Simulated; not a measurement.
Calculated with an electronic-structure code (gas phase, PBE0-D4/def2-TZVP geometries, no zero-point term in ΔE). CCSD(T)/CBS is the MP2 limit (def2-TZVPP, def2-QZVPP) plus CCSD(T) − MP2 in def2-TZVPP, frozen cores. This one scheme is used for every species. Functionals use def2-TZVPP. B3LYP here is the variant with VWN-RPA as its local correlation; programs differ in this. Each species was taken in one conformer, which may not be the lowest.

`C=N[SiH2][AlH][SiH3]` + `CCl` → `C=N[SiH2]Cl` + `[CH3][AlH][SiH3]`  (formal exchange of groups at the Si–Al bond)

`C=N[SiH2][AlH][SiH3]`:

Z-matrix (Å, degrees):
```
Si
N 1 1.750
Al 1 2.462 2 106.2
H 1 1.504 2 111.8 3 122.5
H 1 1.489 2 106.7 3 -120.7
C 2 1.258 1 125.3 3 -112.4
Si 3 2.457 1 117.5 2 18.9
H 3 1.592 1 121.0 2 -161.0
H 6 1.102 2 124.2 1 -2.5
H 6 1.096 2 120.3 1 177.6
H 7 1.493 3 109.5 1 -82.3
H 7 1.491 3 111.1 1 35.7
H 7 1.491 3 113.8 1 157.4
```

`CCl`:

Z-matrix (Å, degrees):
```
C
Cl 1 1.773
H 1 1.088 2 108.6
H 1 1.087 2 108.7 3 -120.0
H 1 1.088 2 108.7 3 120.0
```

`C=N[SiH2]Cl`:

Z-matrix (Å, degrees):
```
Si
N 1 1.722
Cl 1 2.066 2 113.1
H 1 1.478 2 108.1 3 119.3
H 1 1.478 2 108.1 3 -119.3
C 2 1.257 1 127.9 3 -0.0
H 6 1.099 2 123.8 1 -0.0
H 6 1.096 2 120.1 1 180.0
```

`[CH3][AlH][SiH3]`:

Z-matrix (Å, degrees):
```
C
Al 1 1.953
H 1 1.092 2 113.7
H 1 1.096 2 110.5 3 -121.7
H 1 1.096 2 110.2 3 121.3
Si 2 2.461 1 120.6 3 -1.5
H 2 1.593 1 118.9 3 178.7
H 6 1.490 2 114.1 1 179.6
H 6 1.494 2 110.9 1 58.4
H 6 1.494 2 110.7 1 -59.3
```

CCSD(T)/CBS gives -1.83 eV.

Question: Another level gave -1.84 eV. Which?
A. PBE0/def2-TZVPP
B. MP2/def2-TZVPP
C. r2SCAN/def2-TZVPP
D. B3LYP-D4/def2-TZVPP

Answer: C. r2SCAN -1.84, PBE0 -1.72, MP2/def2-TZVPP -1.94, B3LYP-D4 -1.78 eV.

Largest T1 diagnostic among the species: 0.014.

From PBE to PBE0 (25 % exact exchange), in def2-TZVPP and without D4, ΔE moves by −0.07 eV.

CCSD(T)/CBS has its own doubt, a few kJ/mol and more with outer-core shells, so smaller differences from it don't rank the levels.

Wall-clock times of runs on species here (5 to 13 atoms): PBE0-D4/def2-TZVPP single point (4 runs), 1.3 to 5 s each on 2 to 4 threads; B3LYP-D4/def2-TZVPP single point (4 runs), 1.8 to 8 s each on 2 to 4 threads; MP2/def2-QZVPP single point (3 runs), 20 to 37 s each on 2 to 4 threads; CCSD(T)/def2-QZVPP single point, 28 s on 2 threads; CCSD(T)/def2-TZVPP single point (4 runs), 3 s to 4.3 min each on 2 to 4 threads; PBE0-D4/def2-TZVP vibrational analysis (3 runs), 16 s to 2 min each on 2 threads. The processor was Arm Neoverse V1 (where recorded). Some hosts were shared with other jobs. The program was a development build.
